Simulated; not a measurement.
`[F][In]([F])[O][SiH3]` + H₂S → `[F][In]([SH])[O][SiH3]` + H–F at 700 K and 1 bar (ligand exchange at the In–F bond).

Calculated with an electronic-structure code (gas phase, PBE0-D4/def2-TZVP geometries, no zero-point term in ΔE). CCSD(T)/CBS is the MP2 limit (def2-TZVPP, def2-QZVPP) plus CCSD(T) − MP2 in def2-TZVPP, frozen cores. This one scheme is used for every species. Elements past krypton have def2 core potentials. For In outer-core shells are correlated without core-valence functions, which leaves a few kJ/mol of doubt a bond. One conformer a species, not always the lowest.

| species | CCSD(T)/CBS energy (Eh) | H − E (kJ/mol) | S (J/(mol·K)) |
| --- | --- | --- | --- |
| `[F][In]([F])[O][SiH3]` | -755.56161 | 162.7 | 514.4 |
| H₂S | -398.97279 | 64.8 | 236.9 |
| `[F][In]([SH])[O][SiH3]` | -1054.15995 | 191.1 | 545.3 |
| H–F | -100.39570 | 45.2 | 198.5 |

H − E and S are ideal-gas, rigid-rotor, harmonic terms from PBE0-D4/def2-TZVP, for one conformer and one mirror image of each species. 1 Eh = 2625.50 kJ/mol, R = 8.31446 J/(mol·K).

By hand: ΔE, ΔH, ΔS and ΔG.

ΔE = (-1054.15995) + (-100.39570) − (-755.56161) − (-398.97279) = -0.02125 Eh = -55.8 kJ/mol. Δ(H − E) = 191.1 + 45.2 − 162.7 − 64.8 = 8.8, so ΔH = -47.0 kJ/mol. ΔS = 545.3 + 198.5 − 514.4 − 236.9 = -7.5 J/(mol·K). ΔG = -47.0 − 700 × (-7.5)/1000 = -41.8 kJ/mol.

By hand: the equilibrium constant, and the temperature at which ΔG would vanish if ΔH and ΔS stayed fixed.

log₁₀ K = −ΔG/(RT ln 10) = 3.1. ΔG = 0 at ΔH/ΔS = 6267 K, far beyond where these terms or the molecules hold.

The number of gas molecules stays the same, so ΔS is small and ΔH decides. A doubt of 5 kJ/mol in ΔE shifts log₁₀ K by 0.4 here. Other conformers and mirror images would add mixing entropy, several J/(mol·K) or more a flexible species. Modes under 60 cm⁻¹, often nearly free rotors, make the harmonic entropy too high. These are equilibria of isolated gas molecules and say nothing of rates. Largest T1 diagnostic: 0.017 (customary marks: 0.02 for closed shells, 0.045 for open ones).

Wall times of runs on species here (2 to 9 atoms): PBE0-D4/def2-TZVPP single point (4 runs), 0.15 to 6.5 s each on 2 to 4 threads; CCSD(T)/def2-QZVPP single point (2 runs), 0.75 to 8 s each on 2 threads; PBE0-D4/def2-TZVP relaxation (4 runs), 0.6 to 94 s each on 2 to 4 threads; MP2/def2-QZVPP single point (2 runs), 14 to 34 s each on 4 threads; PBE0-D4/def2-TZVP vibrational analysis (4 runs), 1.2 s to 4.4 min each on 2 to 4 threads; CCSD(T)/def2-TZVPP single point (4 runs), 0.25 s to 7.3 min each on 2 to 4 threads. They ran on Arm Neoverse N1 or Arm Neoverse V2 (where recorded). Some hosts were shared, so the times are rough. The program was a development build.
